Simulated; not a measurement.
Consider the formal exchange of groups at a B–C bond: `CCBCC` + `[CH3][AlH2]` → `CC[BH][AlH][CH3]` + `CC`.

Isolated molecules relaxed with PBE0-D4/def2-TZVP; ΔE leaves out vibrations. CBS: MP2 limit from def2 TZ/QZ plus the TZ coupled-cluster correction, frozen cores. This one scheme is used for every species. DFT in def2-TZVPP. B3LYP here is the variant with VWN-RPA as its local correlation; programs differ in this. Each species was taken in one conformer, which may not be the lowest.

`CCBCC`:

Cartesian coordinates in Å:
```
C 0.800 -2.351 0.922
C 0.287 -1.403 -0.154
B -0.082 0.048 0.278
C -0.046 1.248 -0.716
C -0.938 2.445 -0.412
H 0.122 -2.377 1.778
H 0.912 -3.374 0.553
H 1.776 -2.031 1.295
H 0.938 -1.410 -1.037
H -0.682 -1.778 -0.537
H -0.407 0.249 1.423
H 1.014 1.559 -0.656
H -0.162 0.915 -1.755
H -0.781 2.802 0.609
H -1.995 2.180 -0.500
H -0.754 3.280 -1.092
```

`[CH3][AlH2]`:

Cartesian coordinates in Å:
```
C 0.466 0.527 0.553
Al -0.573 -0.623 -0.630
H 0.730 0.034 1.493
H 1.410 0.799 0.065
H -0.047 1.464 0.784
H -0.408 -2.204 -0.576
H -1.579 0.004 -1.690
```

`CC[BH][AlH][CH3]`:

```xyz
15

C    -0.480    2.059    0.218
C     0.066    1.461   -1.096
B     1.043    0.334   -0.618
Al    0.569   -1.735   -0.434
C    -0.401   -2.437    1.123
H     0.321    2.484    0.828
H    -1.197    2.856    0.007
H    -0.997    1.310    0.826
H     0.578    2.256   -1.649
H    -0.776    1.120   -1.704
H     2.118    0.732   -0.235
H     0.991   -2.757   -1.593
H    -1.431   -2.059    1.121
H    -0.451   -3.528    1.143
H     0.046   -2.097    2.062
```

`CC`:

Z-matrix (Å, degrees):
```
C
C 1 1.519
H 1 1.093 2 111.4
H 1 1.093 2 111.4 3 120.0
H 1 1.093 2 111.4 3 -120.0
H 2 1.093 1 111.4 3 180.0
H 2 1.093 1 111.4 3 -60.0
H 2 1.093 1 111.4 3 60.0
```

(1) Is it downhill or uphill in electronic energy at CCSD(T)/CBS, and by how much? (An estimate is asked.)

(2) What do these levels give: B3LYP-D4, ωB97X-V, ωB97M-V, B2PLYP, PBE, PBE0, MP2/def2-TZVPP, CCSD(T)/def2-TZVPP, MP2/def2-QZVPP, SCS-MP2/def2-QZVPP, MP2/CBS(def2), CCSD/CBS(def2)? (An estimate is asked.)

Largest T1 diagnostic among the species: 0.010.

Results:

(1) Computed: Uphill: ΔE = +0.38 eV.

(2) Computed: B3LYP-D4 0.39, ωB97X-V 0.41, ωB97M-V 0.46, B2PLYP 0.41, PBE 0.33, PBE0 0.36, MP2/def2-TZVPP 0.43, CCSD(T)/def2-TZVPP 0.38, MP2/def2-QZVPP 0.44, SCS-MP2/def2-QZVPP 0.42, MP2/CBS(def2) 0.44, CCSD/CBS(def2) 0.39 eV.

From PBE to PBE0 (25 % exact exchange), in def2-TZVPP and without D4, ΔE moves by +0.04 eV.

Wall-clock times of runs on species here (7 to 16 atoms): PBE0-D4/def2-TZVPP single point (4 runs), 0.65 to 14 s each on 2 to 4 threads; B3LYP-D4/def2-TZVPP single point (4 runs), 0.9 to 17 s each on 2 to 4 threads; wB97M-V/def2-TZVPP single point (4 runs), 3.8 to 31 s each on 2 to 4 threads; PBE0-D4/def2-TZVP vibrational analysis (3 runs), 20 s to 6.5 min each on 2 to 4 threads; MP2/def2-QZVPP single point (2 runs), 42 s to 1.7 min each on 4 threads; CCSD(T)/def2-TZVPP single point (4 runs), 6 s to 20 min each on 2 to 4 threads. They ran on AMD EPYC or Arm Neoverse V1 (where recorded). Some hosts were shared with other jobs. The program was a development build.
